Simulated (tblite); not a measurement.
Compound: C3H5BrOSi.
Atom-mapped SMILES: `[OH:1][Si@H:2]1[CH2:3][CH:4]=[C:5]1[Br:6]` (hydrogens: H7 on O1; H8 on Si2; H9, H10 on C3; H11 on C4)

Computed with GFN2-xTB (tblite), gas phase: L-BFGS steps from a force-field or distance-geometry start until the largest atomic force falls under 0.01 eV/Å.

Step 14: E = -512.5054 eV
```
atom  x, y, z in Å  |  force x, y, z in eV/Å
O1      2.2726    0.0740    0.1317    0.046  -0.024  -0.038
Si2     0.8742   -0.1258   -0.6613   -0.009   0.067  -0.032
C3     -0.4973   -1.1755    0.2004   -0.079  -0.038   0.052
C4     -1.2920    0.0859    0.4219    0.013   0.092  -0.023
C5     -0.5295    1.0338   -0.1206   -0.071   0.100   0.044
Br6    -0.9130    2.9090   -0.1813   -0.011  -0.031  -0.012
H7      2.4688    0.8732    0.6157    0.014  -0.033   0.023
H8      1.1456   -0.2713   -2.0806    0.009  -0.045   0.025
H9     -0.2326   -1.6620    1.1374    0.041  -0.040   0.002
H10    -1.0445   -1.8963   -0.4039    0.059  -0.037  -0.028
H11    -2.2470    0.1578    0.9146   -0.010  -0.011  -0.012
```

Step 15: E = -512.5067 eV
```
atom  x, y, z in Å  |  force x, y, z in eV/Å
O1      2.2752    0.0744    0.1231    0.053  -0.009  -0.017
Si2     0.8718   -0.1260   -0.6604   -0.004   0.095   0.011
C3     -0.4988   -1.1768    0.2013   -0.056   0.039   0.037
C4     -1.2924    0.0867    0.4218   -0.025   0.060  -0.004
C5     -0.5318    1.0363   -0.1189   -0.019   0.070   0.016
Br6    -0.9197    2.9103   -0.1800   -0.008  -0.035  -0.011
H7      2.4721    0.8682    0.6159    0.007  -0.045   0.021
H8      1.1518   -0.2732   -2.0746    0.003  -0.053  -0.041
H9     -0.2320   -1.6609    1.1384    0.029  -0.054   0.008
H10    -1.0431   -1.8966   -0.4057    0.043  -0.047  -0.017
H11    -2.2477    0.1602    0.9132   -0.023  -0.021  -0.002
```

Step 16: E = -512.5078 eV
```
atom  x, y, z in Å  |  force x, y, z in eV/Å
O1      2.2789    0.0747    0.1151    0.034  -0.008  -0.019
Si2     0.8697   -0.1244   -0.6595    0.006   0.093   0.041
C3     -0.5011   -1.1770    0.2027   -0.009   0.093   0.010
C4     -1.2934    0.0884    0.4217   -0.054   0.011   0.016
C5     -0.5341    1.0397   -0.1173    0.026   0.023  -0.005
Br6    -0.9261    2.9106   -0.1788   -0.008  -0.011  -0.012
H7      2.4752    0.8628    0.6165    0.009  -0.039   0.032
H8      1.1578   -0.2759   -2.0702   -0.008  -0.054  -0.073
H9     -0.2312   -1.6608    1.1393    0.009  -0.050   0.000
H10    -1.0413   -1.8974   -0.4076    0.032  -0.036   0.004
H11    -2.2490    0.1621    0.9120   -0.037  -0.022   0.005
```

Step 17: E = -512.5088 eV
```
atom  x, y, z in Å  |  force x, y, z in eV/Å
O1      2.2827    0.0745    0.1080    0.021   0.010  -0.011
Si2     0.8683   -0.1212   -0.6584    0.010   0.063   0.032
C3     -0.5034   -1.1760    0.2043    0.040   0.102  -0.015
C4     -1.2951    0.0904    0.4217   -0.058  -0.027   0.026
C5     -0.5360    1.0428   -0.1156    0.042  -0.021  -0.009
Br6    -0.9316    2.9105   -0.1782   -0.011   0.021  -0.013
H7      2.4781    0.8576    0.6178    0.012  -0.045   0.036
H8      1.1624   -0.2792   -2.0676   -0.023  -0.047  -0.067
H9     -0.2301   -1.6615    1.1399   -0.013  -0.030  -0.016
H10    -1.0388   -1.8986   -0.4091    0.027  -0.008   0.029
H11    -2.2510    0.1633    0.9112   -0.047  -0.017   0.008
```

Problem. Estimate the geometry and energy of step 18. (The exact step hangs on the optimiser's Hessian estimate; all steps are aligned on step 17, rigid shifts and turns removed.)

Solution. E = -512.5097 eV, largest force 0.102 eV/Å
```
atom  x, y, z in Å  |  force x, y, z in eV/Å
O1      2.2863    0.0743    0.1022    0.004   0.011  -0.018
Si2     0.8672   -0.1171   -0.6572    0.022   0.021   0.003
C3     -0.5048   -1.1736    0.2055    0.071   0.067  -0.029
C4     -1.2975    0.0922    0.4221   -0.041  -0.044   0.023
C5     -0.5375    1.0453   -0.1139    0.026  -0.045  -0.001
Br6    -0.9358    2.9108   -0.1783   -0.012   0.044  -0.014
H7      2.4803    0.8522    0.6196    0.022  -0.032   0.051
H8      1.1651   -0.2833   -2.0662   -0.038  -0.036  -0.038
H9     -0.2287   -1.6625    1.1397   -0.032  -0.001  -0.031
H10    -1.0352   -1.8995   -0.4102    0.025   0.027   0.048
H11    -2.2539    0.1639    0.9107   -0.046  -0.012   0.006
```

The energy changes by -0.0009 eV. The first-order estimate −F·Δx gives -0.0012 eV and the mean of the old and new forces, exact on a quadratic surface, -0.0009 eV. The step makes an angle of 66° with the force vector and moves no atom by more than 0.007 Å.

The cost below is that of the whole relaxation. The run took 0.63 s wall on an Arm Neoverse N1 with one thread (shared host).
